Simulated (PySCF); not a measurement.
Compound: furfural, C5H4O2.
Structure used (PBE0-D3(BJ)/def2-TZVP), in Å, numbered top down from 1:
```
atom  x, y, z in Å
O1    -2.662    0.945    0.659
C2    -1.966   -0.040    0.597
C3    -0.579   -0.024    0.176
C4     0.265    0.972   -0.221
C5     1.506    0.353   -0.504
C6     1.326   -0.973   -0.258
O7     0.075   -1.218    0.153
H8    -2.349   -1.046    0.863
H9     0.006    2.016   -0.294
H10    2.414    0.823   -0.845
H11    1.979   -1.828   -0.331
```

Level: wB97X-D/pcSseg-2 in PySCF, non-relativistic, on one gas-phase PBE0-D3(BJ)/def2-TZVP geometry that isn't relaxed in the solvent. The solvent is an IEF-PCM continuum (van der Waals radii × 1.2). Specific hydrogen bonds and non-electrostatic terms are outside this model.

Gas phase at wB97X-D/pcSseg-2: HOMO -9.04 eV, LUMO -0.12 eV, dipole 3.62 D.

Question: What does the continuum do to the energy, the frontier levels and the dipole at wB97X-D/pcSseg-2 in chloroform?

Answer: 
```tsv
solvent	ε	E(solvent) − E(gas) (kcal/mol)	polarisation term (kcal/mol)	distortion of the solute (kcal/mol)	HOMO (eV)	LUMO (eV)	dipole (D)
chloroform	4.711	-4.43	-5.07	0.64	-8.93	-0.10	4.49
```

The polarisation term is half the interaction of the solute with the surface charges that it induces; the rest is the cost of distorting the solute's density. The sum is the electrostatic part of solvation alone.

Question: Which radius a makes the point-dipole formula ΔE = −[(ε − 1)/(2ε + 1)]·μ²/a³ give the value in chloroform, with the gas-phase dipole?

Answer: μ = 1.425 au and |ΔE| = 0.00706 Eh give a = 2.48 Å; the farthest nucleus lies 2.90 Å from the centroid of the nuclei, so such a sphere wouldn't even hold the nuclei. The formula assumes a rigid point dipole at the centre of a sphere.

Question: Give the dipole vector in the frame of the coordinates (D, pointing from negative to positive charge), gas and chloroform.

Answer: Gas (3.26, -1.39, -0.77), solvent (4.02, -1.75, -0.94). Its length changes by +24 % and its direction by less than 1°.

wB97X-D is run here without its empirical dispersion term; that term would change no orbital, density or response property at a fixed geometry.

Cost: of two timed runs behind this (wB97X-D/pcSseg-2 NMR shielding; inputs of 11 atoms), the shorter took 63 s of wall time and the longer 64 s, on 2 threads of AMD EPYC. The hosts were shared, so the times are rough.
